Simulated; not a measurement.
**Four-centre ligand exchange**

Start structure (CH₈FNSi, closed shell), relaxed at PBE0-D4/def2-TZVP:

| atom | x (Å) | y (Å) | z (Å) |
| --- | --- | --- | --- |
| Si1 | -1.5264 | -0.6988 | 0.6728 |
| F2 | -0.9983 | -1.8928 | -0.2627 |
| H3 | -2.5773 | -1.2902 | 1.5303 |
| H4 | -2.0237 | 0.3426 | -0.2521 |
| N5 | -0.3453 | -0.0154 | 1.6785 |
| H6 | 1.0466 | -0.3368 | -1.4224 |
| C7 | 1.4304 | 0.6827 | -1.4401 |
| H8 | -0.0534 | -0.4624 | 2.5315 |
| H9 | 0.3657 | 0.5966 | 1.3132 |
| H10 | 2.1899 | 0.8016 | -0.6666 |
| H11 | 1.8771 | 0.8866 | -2.4126 |
| H12 | 0.6146 | 1.3862 | -1.2697 |

The step: SiNH₄F ([NH2][SiH2][F]) + CH₄ → CH₇NSi ([CH3][SiH2][NH2]) + HF; bonds formed: Si1–C7, F2–H6; bonds broken: Si1–F2, H6–C7. Computed with an electronic-structure code (basis: def2-TZVPP and def2-QZVPP); correlated methods freeze the cores. Extrapolation: Hartree–Fock as exp(−7.88 √X), correlation as X^−2.97. Energies below are by CCSD(T) at an estimated basis limit (MP2 extrapolated from triple and quadruple zeta, plus CCSD(T) − MP2 in triple zeta).

(1) What are the electronic barrier and the energy of the step, from the start structure to the end structure? (To be estimated.)

The T1 diagnostic stays at or below 0.012.

Answers

(1) By the calculation: Barrier 293.5 kJ/mol; step energy 120.0 kJ/mol (uphill); reverse barrier, their difference, 173.4 kJ/mol. Barrier and step energy count from the start structure, the reverse barrier from the end structure.

The saddle point: One imaginary mode of 954i cm⁻¹.
```tsv
pair	start (Å)	saddle (Å)	end (Å)
Si1–C7	3.89	2.10	1.86
F2–H6	2.82	1.20	0.96
Si1–F2	1.61	1.99	3.48
H6–C7	1.09	1.33	3.10
```

Zero-point energy (harmonic, PBE0-D4): ZPE is 241.5 kJ/mol at the start and 236.1 kJ/mol at the saddle, so the barrier goes from 293.5 to 288.0 kJ/mol.

Labels in which every atom is bracketed show which atoms are joined, not bond orders.

For scale, one of the runs: CCSD(T)/def2-TZVPP, 247 basis functions, launched by `dft run in.yaml --threads 4 --pin off --events-out ev --progress --plain --max-ram 9574MiB`. The run took 2.6 min on 4 CPU threads of an Arm Neoverse V1 (shared host), with 5.2 GiB of host memory at its peak.
